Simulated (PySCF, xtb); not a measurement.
In(F)3(AsH3) (AsF3H3In), SMILES [AsH3].[F][In]([F])[F] (of its parts, which are bonded in the computed structure), neutral, multiplicity 1.

xtb 6.7.1 with GFN2-xTB at its own geometry gives an orbital gap of 3.21 eV and a dipole moment of 5.98 D.

Coordinates come from a B3LYP-D3(BJ)/def2-SVP optimisation. The structure was generated by enumeration; whether it is a known compound was not checked. The def2 effective core potentials stand for the cores of In; spin–orbit coupling is left out.

**Question.** What does PySCF with B3LYP/def2-TZVP give? (An estimate is asked for; the answer gives what the named calculation found.)

**Answer.** gap 6.79 eV (levels -9.40 and -2.62 eV), dipole 5.88 D.
